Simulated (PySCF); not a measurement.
Run record: EPR job, `[H]/N=C\c1n[c]c[se]1` [radical].

Method: UKS B3LYP, def2-TZVP with a decontracted core on Se, pcH-1 on C H N, non-relativistic, mean-field spin-orbit, GIAO (PySCF 2.14.0). Geometry: GFN2-xTB. The input is one job of a driver script: a line of settings, then coordinates in Å.

Command:
```bash
OMP_NUM_THREADS=1 python probes_run.py task.json out
```

Input:
```
{"job": {"kind": "epr", "basis": "pcH-1"}, "charge": 0, "multiplicity": 2}
N     -2.491040     0.467007     0.591013
C     -1.674745    -0.394438     0.175856
C     -0.232539    -0.284816     0.150662
N      0.569095    -1.201875    -0.294402
C      1.830518    -0.870708    -0.215675
C      2.239786     0.294195     0.272137
Se     0.687963     1.294584     0.793531
H     -2.072407     1.331324     0.946490
H     -2.071938    -1.328299    -0.210500
H      3.224189     0.697681     0.397124
```

Output:
```
UKS, coarse grid
  cycle   1  E = -2665.14022209  |g| = 1.49e+00
  cycle   2  E = -2664.98057761  |g| = 9.10e-01
  cycle   3  E = -2664.98277071  |g| = 7.55e-01
  cycle   4  E = -2665.22016183  |g| = 1.43e-01
  cycle   5  E = -2665.22736088  |g| = 6.32e-02
  cycle   6  E = -2665.22898276  |g| = 3.24e-02
  cycle   7  E = -2665.22941317  |g| = 8.37e-03
  cycle   8  E = -2665.22945115  |g| = 2.62e-03
  cycle   9  E = -2665.22945957  |g| = 1.78e-03
  cycle  10  E = -2665.22946276  |g| = 1.02e-03
  cycle  11  E = -2665.22946349  |g| = 5.38e-04
UKS, final grid
  cycle   1  E = -2665.22950357  |g| = 7.92e-04
  cycle   2  E = -2665.22950253  |g| = 1.71e-03
  cycle   3  E = -2665.22950418  |g| = 2.00e-04
  cycle   4  E = -2665.22950426  |g| = 1.80e-04
  cycle   5  E = -2665.22950437  |g| = 1.08e-04
  cycle   6  E = -2665.22950439  |g| = 4.57e-05
  cycle   7  E = -2665.22950439  |g| = 2.86e-05
E = -2665.22950439 Eh   <S^2> = 0.7579 (exact 0.7500)
g shifts (ppm)      1          2          3
  rmc          -198       -198       -198
  gc             36         10        -74
  oz_so       -4432         14      18805
  total       -4594       -174      18533
hyperfine (MHz)  atom isotope    a_iso     a_fc   dipolar eigenvalues
    0   14N      -0.63      -0.52     -1.14     -0.46      1.60
    1   13C      -4.04      -4.03     -1.47     -0.16      1.63
    2   13C     100.94     100.94     -6.66     -2.95      9.61
    3   14N      78.13      78.08     -4.49     -1.42      5.91
    4   13C     514.07     515.50    -69.25    -52.67    121.93
    5   13C     127.52     127.75    -14.56     -5.03     19.59
    6  77Se     -18.13     -18.31    -69.13    -64.02    133.15
    7    1H       2.28       2.33     -2.50      0.64      1.87
    8    1H       1.58       1.58     -1.70     -0.82      2.52
    9    1H      19.45      19.56     -5.42     -4.38      9.80
```

rmc, gc and oz_so are the mass-correction, gauge-correction and orbital-Zeeman/spin–orbit parts of the g shift along its three principal axes; a_iso is the isotropic hyperfine coupling and a_fc its Fermi-contact part. Atoms in this output count from 0.

Problem. How far is ⟨S²⟩ from the pure-spin value?

Solution. S = 0.5 gives S(S+1) = 0.75; the run has 0.7579, 0.0079 more.

Main results: ⟨S²⟩ 0.758; g_iso 2.0069.

One conformer (not necessarily the lowest) at the GFN2-xTB geometry, without solvent, vibrations or thermal averaging. Scalar relativity, which matters for contact couplings of copper and heavier atoms, is left out.

Problem. How long does this job take on Arm Neoverse V2, one thread, shared host? And the peak memory of the process?

Solution. About 2.2 min (density and orbital grids were written too), with 1.1 GiB resident at the peak, the Python interpreter and its libraries included.
Labels such as C1 count atoms from 1, the log's own numbers from 0.
